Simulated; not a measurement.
Consider the ligand exchange at a Zn–C bond: `NC[CH2][ZnH]` + `BNC` → `B[N](C)[ZnH]` + `CCN`.

Computed with an electronic-structure code on PBE0-D4/def2-TZVP structures; ΔE is electronic, products minus reactants. CCSD(T)/CBS adds triple-zeta CCSD(T) − MP2 to the extrapolated MP2 energy (def2 sets, frozen cores). Functionals use def2-TZVPP. B3LYP here is the variant with VWN-RPA as its local correlation; programs differ in this. Scalar relativity is left out up to krypton. One conformer a species, not always the lowest. Close contacts that the SMILES don't draw, and that count in the energies: Zn···N 2.48 Å in `NC[CH2][ZnH]`.

`NC[CH2][ZnH]`:

```xyz
11

N     0.344   -1.101   -0.503
C     0.616    0.349   -0.570
C    -0.469    1.054    0.228
Zn   -0.842   -0.381    1.549
H     1.149   -1.660   -0.761
H    -0.400   -1.348   -1.146
H     0.707    0.702   -1.608
H     1.588    0.510   -0.096
H    -1.353    1.246   -0.389
H    -0.142    2.017    0.622
H    -1.197   -1.387    2.674
```

`BNC`:

Z-matrix (Å, degrees):
```
C
N 1 1.444
H 1 1.090 2 109.0
H 1 1.094 2 111.6 3 119.5
H 1 1.094 2 111.6 3 -119.5
B 2 1.383 1 126.9 3 0.1
H 2 1.008 1 113.9 3 -179.9
H 6 1.197 2 118.8 1 180.0
H 6 1.199 2 118.9 1 -0.0
```

`B[N](C)[ZnH]`:

Cartesian coordinates in Å:
```
B -0.682 1.159 -0.359
N -0.003 -0.016 -0.080
C 0.410 -0.394 1.254
Zn 0.243 -0.934 -1.666
H -0.982 1.379 -1.514
H -0.975 1.949 0.499
H 0.104 0.369 1.976
H -0.037 -1.345 1.559
H 1.497 -0.507 1.322
H 0.425 -1.659 -2.991
```

`CCN`:

Cartesian coordinates in Å:
```
C 0.862 -0.420 0.481
C -0.510 -0.367 -0.173
N -0.948 0.947 -0.617
H 1.121 -1.438 0.787
H 0.896 0.216 1.371
H 1.637 -0.070 -0.208
H -1.264 -0.753 0.521
H -0.531 -1.036 -1.039
H -0.291 1.329 -1.287
H -0.972 1.592 0.164
```

```
             level  ΔE (kJ/mol)  difference from CCSD(T)/CBS
         r2SCAN-D4        -29.7                          1.7
          B3LYP-D4        -30.9                          0.5
           ωB97X-V        -28.5                          2.9
            B2PLYP        -33.5                         -2.1
               PBE        -26.5                          4.9
            r2SCAN        -29.8                          1.6
             B3LYP        -32.1                         -0.7
     HF/def2-TZVPP        -38.0                         -6.6
    MP2/def2-TZVPP        -33.8                         -2.4
SCS-MP2/def2-TZVPP        -35.7                         -4.3
   CCSD/def2-TZVPP        -33.1                         -1.7
CCSD(T)/def2-TZVPP        -32.7                         -1.3
     HF/def2-QZVPP        -40.2                         -8.8
    MP2/def2-QZVPP        -33.9                         -2.5
     MP2/CBS(def2)        -32.6                         -1.2
    CCSD/CBS(def2)        -31.9                         -0.5
       CCSD(T)/CBS        -31.4                            0
```

Largest T1 diagnostic among the species: 0.016.

In def2-TZVPP, CCSD(T) changes the Hartree–Fock value by +5.3 kJ/mol (the triples alone add +0.5 kJ/mol) and MP2 changes it by +4.1 kJ/mol.

CCSD(T)/CBS has its own doubt, a few kJ/mol, so smaller differences from it don't rank the levels.

Wall-clock times of runs on species here (9 to 11 atoms): PBE0-D4/def2-TZVPP single point (4 runs), 0.85 to 4.4 s each; B3LYP-D4/def2-TZVPP single point (4 runs), 1.1 to 6.5 s each; wB97X-V/def2-TZVPP single point (4 runs), 2.5 to 9.5 s each; MP2/def2-QZVPP single point (2 runs), 4.6 to 8.5 s each; CCSD(T)/def2-TZVPP single point (2 runs), 10 to 19 s each; PBE0-D4/def2-TZVP vibrational analysis (3 runs), 28 s to 2.6 min each. They ran on 2 to 4 threads of various AMD EPYC and Arm Neoverse processors (where recorded). Some hosts were shared with other jobs. The program was a development build.
